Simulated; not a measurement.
`CN[SiH](F)OC` + H₂ → `CN[SiH2]F` + CH₃OH at 400 K and 1 bar (hydrogenolysis of the Si–O bond).

Isolated molecules relaxed with PBE0-D4/def2-TZVP; ΔE leaves out vibrations. CCSD(T)/CBS adds triple-zeta CCSD(T) − MP2 to the extrapolated MP2 energy (def2 sets, frozen cores). This one scheme is used for every species. Each species was taken in one conformer, which may not be the lowest.

```json
{"species": "`CN[SiH](F)OC`", "CCSD(T)/CBS energy (Eh)": "-599.80104", "H − E (kJ/mol)": "328.0", "S (J/(mol·K))": "431.8"}
{"species": "H₂", "CCSD(T)/CBS energy (Eh)": "-1.17544", "H − E (kJ/mol)": "38.0", "S (J/(mol·K))": "139.0"}
{"species": "`CN[SiH2]F`", "CCSD(T)/CBS energy (Eh)": "-485.32263", "H − E (kJ/mol)": "225.0", "S (J/(mol·K))": "346.3"}
{"species": "CH₃OH", "CCSD(T)/CBS energy (Eh)": "-115.61712", "H − E (kJ/mol)": "151.2", "S (J/(mol·K))": "252.6"}
```

H − E and S are ideal-gas, rigid-rotor, harmonic terms from PBE0-D4/def2-TZVP, for one conformer and one mirror image of each species. For small species the MP2-based limit differs from directly extrapolated CCSD(T) by up to some mEh (0.8 for H₂); such offsets cancel only in part. 1 Eh = 2625.50 kJ/mol, R = 8.31446 J/(mol·K).

By hand: ΔE, ΔH, ΔS and ΔG.

ΔE = (-485.32263) + (-115.61712) − (-599.80104) − (-1.17544) = 0.03673 Eh = 96.4 kJ/mol. Δ(H − E) = 225.0 + 151.2 − 328.0 − 38.0 = 10.2, so ΔH = 106.6 kJ/mol. ΔS = 346.3 + 252.6 − 431.8 − 139.0 = 28.1 J/(mol·K). ΔG = 106.6 − 400 × (28.1)/1000 = 95.4 kJ/mol.

By hand: the equilibrium constant, and the temperature at which ΔG would vanish if ΔH and ΔS stayed fixed.

log₁₀ K = −ΔG/(RT ln 10) = -12.5. ΔG = 0 at ΔH/ΔS = 3794 K, far beyond where these terms or the molecules hold.

ΔH outweighs TΔS. A doubt of 5 kJ/mol in ΔE shifts log₁₀ K by 0.7 here. Other conformers and mirror images would add mixing entropy, several J/(mol·K) or more a flexible species. These are equilibria of isolated gas molecules and say nothing of rates. Largest T1 diagnostic: 0.011 (customary marks: 0.02 for closed shells, 0.045 for open ones).

Wall-clock times of runs on species here (2 to 14 atoms): PBE0-D4/def2-TZVP relaxation (4 runs), 0.15 to 42 s each on 2 threads, plus one NVIDIA H100 GPU for one of the runs; PBE0-D4/def2-TZVP vibrational analysis (4 runs), 0.15 s to 3.2 min each on 2 threads, plus one NVIDIA H100 GPU for one of the runs. The processor was AMD EPYC 7R13 (where recorded). Some hosts and some GPUs were shared with other jobs. The program was a development build.
